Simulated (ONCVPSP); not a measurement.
PBEsol ONCV dataset for Ra (Z = 88), scalar-relativistic all-electron reference.

ONCVPSP 4.0.1 was run on this input:

```
# ATOM AND REFERENCE CONFIGURATION
# atsym  z   nc   nv     iexc    psfile
  Ra 88.00   13    3  -116133      upf
#
#   n    l    f
    1    0    2.00
    2    0    2.00
    2    1    6.00
    3    0    2.00
    3    1    6.00
    3    2   10.00
    4    0    2.00
    4    1    6.00
    4    2   10.00
    4    3   14.00
    5    0    2.00
    5    1    6.00
    5    2   10.00
    6    0    2.00
    6    1    6.00
    7    0    1.00
#
# PSEUDOPOTENTIAL AND OPTIMIZATION
# lmax
    2
#
#   l,   rc,      ep,       ncon, nbas, qcut
    0    2.70    0.00    5    9    3.40
    1    2.35    0.00    4    8    3.40
    2    2.55    0.24    4    6    3.30
#
# LOCAL POTENTIAL
# lloc, lpopt,  rc(5),   dvloc0
    4    4    1.70    0.00
#
# VANDERBILT-KLEINMAN-BYLANDER PROJECTORs
# l, nproj, debl
    0    2    1.80
    1    3    0.70
    2    1    2.20
#
# MODEL CORE CHARGE
# icmod, fcfact, rcfact
    3    5.25    1.65
#
# LOG DERIVATIVE ANALYSIS
# epsh1, epsh2, depsh
   -3.00    5.00    0.02
#
# OUTPUT GRID
# rlmax, drl
    6.00    0.01
#
# TEST CONFIGURATIONS
# ncnf
    4
# nvcnf
#   n    l    f
    3
    6    0    2.00
    6    1    6.00
    7    0    2.00
#
    3
    6    0    2.00
    6    1    6.00
    7    0    0.00
#
    3
    6    0    2.00
    6    1    6.00
    7    0    1.50
#
    4
    6    0    2.00
    6    1    6.00
    7    0    1.00
    7    1    1.00
#
```

Command:

```bash
oncvpsp.x < Ra.dat > Ra.out
```

Output (shortened: citation, most of the input echo, consistency checks and plot data are left out):

```
ONCVPSP  (Optimized Norm-Conservinng Vanderbilt PSeudopotential)
scalar-relativistic version 4.0.1

#   n    l    f        energy (Ha)
    1    0    2.00    -3.8298501E+03
    2    0    2.00    -7.0401853E+02
    2    1    6.00    -5.9300545E+02
    3    0    2.00    -1.7478684E+02
    3    1    6.00    -1.4361763E+02
    3    2   10.00    -1.1477866E+02
    4    0    2.00    -4.3027380E+01
    4    1    6.00    -3.2833506E+01
    4    2   10.00    -2.1970740E+01
    4    3   14.00    -1.0227030E+01
    5    0    2.00    -9.1205836E+00
    5    1    6.00    -6.0747493E+00
    5    2   10.00    -2.7530583E+00
    6    0    2.00    -1.4967081E+00
    6    1    6.00    -8.1724467E-01
    7    0    1.00    -2.8346222E-01

Reference configufation results
  iterations    25
  all-electron total energy (Ha)   -2.49678038D+04

Begin loop to  construct optimized pseudo wave functions
and semi-local pseudopoentials for all angular momenta

Calculating optimized projector #   1

 for l=   0

    Fraction of norm inside rc  0.957688
    Optimizing pswf for qcut=   3.39 a_B^-1,  ecut=   5.76 Ha
    Residual kinetic energy error=  1.22D-03 Ha

    Energy error per electron        Cutoff
         Ha          eV             Ha
         0.01000     0.27211        3.53
         0.00100     0.02721        6.10
         0.00010     0.00272       27.77
         0.00001     0.00027       32.66

Calculating optimized projector #   2

 for l=   0

    Fraction of norm inside rc  0.098616
    Optimizing pswf for qcut=   3.39 a_B^-1,  ecut=   5.76 Ha
    Residual kinetic energy error=  8.99D-04 Ha

    Energy error per electron        Cutoff
         Ha          eV             Ha
         0.01000     0.27211        1.94
         0.00100     0.02721        5.65
         0.00010     0.00272       16.33
         0.00001     0.00027       34.13

WARNING wellstate: negative energy specified for n= 7 l=  1
WARNING scattering state with energy  0.25000000
WARNING will be used for the first projector

   Wellstate for l =  1  n =  7
     eigenvalue =   0.2500
     asymptotic potential =   0.7500
     half-point radius =  3.8778

   Wellstate for l =  1  n =  8
     eigenvalue =   0.9500
     asymptotic potential =   1.4500
     half-point radius =  4.8942

Calculating optimized projector #   1

 for l=   1

    Fraction of norm inside rc  0.689470
    Optimizing pswf for qcut=   3.40 a_B^-1,  ecut=   5.79 Ha
    Residual kinetic energy error=  2.47D-03 Ha

    Energy error per electron        Cutoff
         Ha          eV             Ha
         0.01000     0.27211        2.71
         0.00100     0.02721       12.02
         0.00010     0.00272       34.97
         0.00001     0.00027       41.58

Calculating optimized projector #   2

 for l=   1

    Fraction of norm inside rc  0.160824
    Optimizing pswf for qcut=   3.40 a_B^-1,  ecut=   5.79 Ha
    Residual kinetic energy error=  3.07D-03 Ha

    Energy error per electron        Cutoff
         Ha          eV             Ha
         0.01000     0.27211        3.05
         0.00100     0.02721        7.52
         0.00010     0.00272       22.06
         0.00001     0.00027       36.98

Calculating optimized projector #   3

 for l=   1

    Fraction of norm inside rc  0.096309
    Optimizing pswf for qcut=   3.40 a_B^-1,  ecut=   5.79 Ha
    Residual kinetic energy error=  4.84D-03 Ha

    Energy error per electron        Cutoff
         Ha          eV             Ha
         0.01000     0.27211        4.07
         0.00100     0.02721        8.19
         0.00010     0.00272       21.67
         0.00001     0.00027       39.45

WARNING wellstate: moderately localized bound state found for n= 6 l=  2
WARNING scattering state with energy  0.05000000
WARNING will be used for the first projector

   Wellstate for l =  2  n =  7
     eigenvalue =   0.0500
     asymptotic potential =   0.5500
     half-point radius =  9.9896

Calculating optimized projector #   1

 for l=   2

    Fraction of norm inside rc  0.126195
    Optimizing pswf for qcut=   3.29 a_B^-1,  ecut=   5.42 Ha
    Residual kinetic energy error=  2.00D-04 Ha

    Energy error per electron        Cutoff
         Ha          eV             Ha
         0.01000     0.27211        2.24
         0.00100     0.02721        3.34
         0.00010     0.00272        7.31
         0.00001     0.00027       15.56

Construct Vanderbilt / Kleinmman-Bylander projectors

B matrix Hermiticity error, ll=   0
   1   2    9.8881E-05

  Orthonormal projector coefficients  4.9626E+00  1.1852E+00

B matrix Hermiticity error, ll=   1
   1   2    1.0982E-04
   1   3   -1.5212E-04
   2   3    4.2924E-05

  Orthonormal projector coefficients  1.1756E+01  4.2857E+00  1.2255E+00

Model core correction analysis
  based on d2Exc/dn_idn_j

d2excae - all-electron derivatives

   -2.253393D-02   -1.815644D-02   -2.026361D-03
   -1.815636D-02   -2.022283D-02   -5.027635D-03
   -2.024406D-03   -5.020435D-03   -3.789019D-02

d2excps - pseudofunction derivatives with no core correction

   -3.662034D-02   -2.372950D-02   -3.804699D-03
   -2.373068D-02   -2.302782D-02   -5.664879D-03
   -3.803594D-03   -5.657632D-03   -3.814138D-02

rms 2nd derivative error    5.534037E-03

rmatch, rhocmatch    1.4835    1.8908

Teter function model core charge with specified parameters

d2excps - pseudofunction derivatives with core correction

   -1.740837D-02   -1.330363D-02   -2.058560D-03
   -1.330357D-02   -1.495349D-02   -4.828442D-03
   -2.057102D-03   -4.823009D-03   -3.682165D-02

rms 2nd derivative error    3.372424E-03

Pseudoatom total energy  -24.565798

Diagnostic tests using Vanderbilt-Kleinman-Bylander pseudopotentials
  1 or more projectors used as specified by nproj input data

   l    rcore       rmatch      e in        delta e   norm test  slope test

   0   2.7143959   2.7968108  -1.4967081   0.0000003   1.0001045   1.0000995
   0   2.7143959   2.7968108  -0.2834622   0.0000010   1.0000234   1.0000201

   1   2.3513737   2.4227665  -0.8172447  -0.0000023   1.0000744   1.0000840
   1   2.3513737   2.4227665   0.2500000   0.0000014   1.0002169   1.0002169
   1   2.3513737   2.4227665   0.9500000   0.0000125   1.0002520   1.0002520

   2   2.5567801   2.6344095   0.0500000   0.0000026   1.0000018   1.0000018

 Testing for bound ghosts
   n   l    E NL Schr. Eq   E Basis Diag.   E Cutoff

   1   0       -1.496708       -1.496707     47.67
   2   0       -0.283461       -0.275777     47.67

   2   1       -0.817247       -0.817198     71.47

   3   2       -0.226401       -0.220239     18.71

 Testing for highly-localized positive-energy ghosts
       l    <radius>/rc     E Basis Diag.   E Cutoff

       0        0.569176        1.811013     47.67  WARNING - GHOST(+)

Test configuration 0

   n   l     f        eae           eps        diff
   1   0  2.0000-3829.85007194
   2   0  2.0000 -704.01852902
   2   1  6.0000 -593.00545359
   3   0  2.0000 -174.78683869
   3   1  6.0000 -143.61762968
   3   2 10.0000 -114.77866416
   4   0  2.0000  -43.02738017
   4   1  6.0000  -32.83350581
   4   2 10.0000  -21.97074013
   4   3 14.0000  -10.22703008
   5   0  2.0000   -9.12058359
   5   1  6.0000   -6.07474927
   5   2 10.0000   -2.75305833
   6   0  2.0000   -1.49670814   -1.49670783    3.13D-07
   6   1  6.0000   -0.81724467   -0.81724702   -2.35D-06
   7   0  1.0000   -0.28346222   -0.28346123    9.86D-07

    Total energies and differences
      AE_ref= -2.49678038D+04  AE_tst= -2.49678038D+04  dif=  0.00D+00
      PS_ref= -2.45657985D+01  PS_tst= -2.45657985D+01  dif= -1.07D-14
      PSP excitation error=  1.07D-14

Test configuration 1

   n   l     f        eae           eps        diff
   1   0  2.0000-3829.63832766
   2   0  2.0000 -703.80693173
   2   1  6.0000 -592.79386708
   3   0  2.0000 -174.57527647
   3   1  6.0000 -143.40607156
   3   2 10.0000 -114.56710273
   4   0  2.0000  -42.81590364
   4   1  6.0000  -32.62204833
   4   2 10.0000  -21.75929865
   4   3 14.0000  -10.01559593
   5   0  2.0000   -8.90946811
   5   1  6.0000   -5.86377610
   5   2 10.0000   -2.54239624
   6   0  2.0000   -1.28728637   -1.28702173    2.65D-04
   6   1  6.0000   -0.61018337   -0.61043546   -2.52D-04
   7   0  2.0000   -0.12153654   -0.12136565    1.71D-04

    Total energies and differences
      AE_ref= -2.49678038D+04  AE_tst= -2.49680049D+04  dif= -2.01D-01
      PS_ref= -2.45657985D+01  PS_tst= -2.47667528D+01  dif= -2.01D-01
      PSP excitation error= -1.22D-04

Test configuration 2

   n   l     f        eae           eps        diff
   1   0  2.0000-3830.09736643
   2   0  2.0000 -704.26553919
   2   1  6.0000 -593.25244253
   3   0  2.0000 -175.03377778
   3   1  6.0000 -143.86456071
   3   2 10.0000 -115.02560219
   4   0  2.0000  -43.27414921
   4   1  6.0000  -33.08023747
   4   2 10.0000  -22.21744063
   4   3 14.0000  -10.47371640
   5   0  2.0000   -9.36664845
   5   1  6.0000   -6.32053996
   5   2 10.0000   -2.99826134
   6   0  2.0000   -1.73924510   -1.74116710   -1.92D-03
   6   1  6.0000   -1.05471438   -1.05572019   -1.01D-03

    Total energies and differences
      AE_ref= -2.49678038D+04  AE_tst= -2.49674336D+04  dif=  3.70D-01
      PS_ref= -2.45657985D+01  PS_tst= -2.41945765D+01  dif=  3.71D-01
      PSP excitation error= -9.55D-04

Test configuration 3

   n   l     f        eae           eps        diff
   1   0  2.0000-3829.73922601
   2   0  2.0000 -703.90777366
   2   1  6.0000 -592.89470460
   3   0  2.0000 -174.67610591
   3   1  6.0000 -143.50689939
   3   2 10.0000 -114.66793179
   4   0  2.0000  -42.91670050
   4   1  6.0000  -32.72283783
   4   2 10.0000  -21.86008196
   4   3 14.0000  -10.11637645
   5   0  2.0000   -9.01012566
   5   1  6.0000   -5.96437824
   5   2 10.0000   -2.64287662
   6   0  2.0000   -1.38729370   -1.38706868    2.25D-04
   6   1  6.0000   -0.70926930   -0.70935602   -8.67D-05
   7   0  1.5000   -0.20042226   -0.20023276    1.90D-04

    Total energies and differences
      AE_ref= -2.49678038D+04  AE_tst= -2.49679246D+04  dif= -1.21D-01
      PS_ref= -2.45657985D+01  PS_tst= -2.46865723D+01  dif= -1.21D-01
      PSP excitation error= -4.07D-05

Test configuration 4

   n   l     f        eae           eps        diff
   1   0  2.0000-3829.69053384
   2   0  2.0000 -703.85914042
   2   1  6.0000 -592.84604634
   3   0  2.0000 -174.62755788
   3   1  6.0000 -143.45834808
   3   2 10.0000 -114.61938067
   4   0  2.0000  -42.86817984
   4   1  6.0000  -32.67431381
   4   2 10.0000  -21.81155639
   4   3 14.0000  -10.06785404
   5   0  2.0000   -8.96158448
   5   1  6.0000   -5.91579984
   5   2 10.0000   -2.59424246
   6   0  2.0000   -1.33877727   -1.33877486    2.40D-06
   6   1  6.0000   -0.65979787   -0.65979932   -1.44D-06
   7   0  1.0000   -0.14841576   -0.14843007   -1.43D-05
   7   1  1.0000   -0.05933583   -0.05932127    1.46D-05

    Total energies and differences
      AE_ref= -2.49678038D+04  AE_tst= -2.49679178D+04  dif= -1.14D-01
      PS_ref= -2.45657985D+01  PS_tst= -2.46797746D+01  dif= -1.14D-01
      PSP excitation error=  2.04D-05
```

The run took about 6.1 s on one core of a shared server CPU.
